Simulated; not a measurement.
1-ethyl-3-methylimidazolium tris(triflyl)methide (C10H11F9N2O6S3). The state is a singlet with charge 0. Geometry r2SCAN-D4/def2-SVP; atoms count from 1.

```xyz
41

C     4.7328    0.3616   -0.4819
C     3.2582    0.5664   -0.7834
N     2.5324   -0.7008   -0.9391
C     2.2725   -1.3514   -2.1246
C     1.5179   -2.4509   -1.8194
N     1.3417   -2.4549   -0.4543
C     0.3856   -3.2849    0.2712
C     1.9492   -1.3804    0.0561
H     5.2250    1.3403   -0.3842
H     5.2377   -0.1973   -1.2848
H     4.8744   -0.1830    0.4641
H     2.7386    1.1221    0.0120
H     3.1053    1.1243   -1.7187
H     2.6330   -0.9750   -3.0784
H     1.0735   -3.2107   -2.4568
H    -0.6005   -2.7913    0.2508
H     0.7165   -3.3894    1.3122
H     0.3459   -4.2750   -0.1992
H     1.8930   -1.0494    1.0908
O    -4.2199   -0.1261    1.5345
S    -3.0137   -0.4740    0.7836
O    -2.2401   -1.6759    1.1216
C    -2.0444    0.9530    0.7307
S    -0.4753    0.8334    0.0864
O    -0.4850   -0.3738   -0.7738
O     0.6510    1.0182    1.0238
C    -0.2247    2.2394   -1.1720
F    -1.3727    2.6994   -1.6307
F     0.4629    1.6872   -2.1913
F     0.5093    3.2167   -0.6748
S    -2.5375    2.4221    1.4949
O    -3.9006    2.8228    1.1747
O    -1.3925    3.3264    1.3041
C    -2.5532    2.0503    3.3553
F    -1.7883    0.9937    3.6271
F    -3.7859    1.8203    3.7736
F    -2.0640    3.1126    3.9887
C    -3.5811   -0.7811   -1.0077
F    -4.8837   -1.0358   -0.9920
F    -3.3514    0.2815   -1.7708
F    -2.9416   -1.8308   -1.5181
```

Single mean-field runs in def2-SVP are fitted with def2-universal-jkfit.

Question: Estimate the Mulliken populations of the heavy atoms from the PBE0/def2-SVP orbitals of the program.

Answer: 
| atom | charge (e) |
| --- | --- |
| C1 | -0.08 |
| C2 | 0.01 |
| N3 | -0.26 |
| C4 | 0.08 |
| C5 | 0.10 |
| N6 | -0.25 |
| C7 | 0.04 |
| C8 | 0.25 |
| O20 | -0.44 |
| S21 | 0.72 |
| O22 | -0.46 |
| C23 | -0.46 |
| S24 | 0.74 |
| O25 | -0.51 |
| O26 | -0.47 |
| C27 | 0.54 |
| F28 | -0.13 |
| F29 | -0.19 |
| F30 | -0.14 |
| S31 | 0.72 |
| O32 | -0.42 |
| O33 | -0.48 |
| C34 | 0.54 |
| F35 | -0.16 |
| F36 | -0.14 |
| F37 | -0.16 |
| C38 | 0.54 |
| F39 | -0.15 |
| F40 | -0.15 |
| F41 | -0.16 |
Mulliken values depend strongly on the basis.

Question: And the Mayer bond orders between heavy atoms (over 0.3)?

Answer: C1–C2 1.10 (1.52 Å); C2–N3 0.89 (1.47 Å); N3–C4 1.18 (1.38 Å); N3–C8 1.32 (1.34 Å); C4–C5 1.58 (1.37 Å); C5–N6 1.19 (1.38 Å); N6–C7 0.90 (1.46 Å); N6–C8 1.34 (1.34 Å); O20–S21 1.69 (1.46 Å); S21–O22 1.64 (1.47 Å); S21–C23 0.92 (1.73 Å); S21–C38 0.70 (1.90 Å); C23–S24 0.98 (1.70 Å); C23–S31 0.93 (1.73 Å); S24–O25 1.54 (1.48 Å); S24–O26 1.60 (1.48 Å); S24–C27 0.71 (1.90 Å); C27–F28 1.15 (1.32 Å); C27–F29 1.06 (1.35 Å); C27–F30 1.14 (1.32 Å); S31–O32 1.74 (1.46 Å); S31–O33 1.62 (1.47 Å); S31–C34 0.70 (1.90 Å); C34–F35 1.11 (1.33 Å); C34–F36 1.14 (1.32 Å); C34–F37 1.13 (1.33 Å); C38–F39 1.14 (1.33 Å); C38–F40 1.13 (1.33 Å); C38–F41 1.11 (1.33 Å).
